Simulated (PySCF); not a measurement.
## Excitation energy of Po²⁺ by level of theory

Po²⁺ [Xe] 4f14 5d10 6s2 6p2 (3P) → Po²⁺ [Xe] 4f14 5d10 6s1 6p2 7s1 (5P), as a difference of total energies. Computed with PySCF 2.14 in aug-cc-pVQZ-PP with ECP60MDF, with scalar relativity through the core potential. Correlated levels: valence: 5s2 5p6 5d10 frozen. The calculations carry no spin-orbit coupling.

```tsv
method	excitation energy (eV)
UHF	20.867
MP2 (valence)	21.603
SCS-MP2 (valence)	21.954
CCSD (valence)	21.706
CCSD(T) (valence)	21.724
```

Task: How much does correlation contribute at CCSD(T) (valence)?

Result: 21.724 − (20.867) = 0.857 eV, measured against UHF.

Spin-orbit coupling is strong in these open shells (close to jj coupling). The scalar numbers leave it out and a first-order estimate fails, so it can dominate the gap to the real levels.

The promoted electron is Rydberg-like, and one or two diffuse shells describe it only roughly, which tends to raise the upper state.
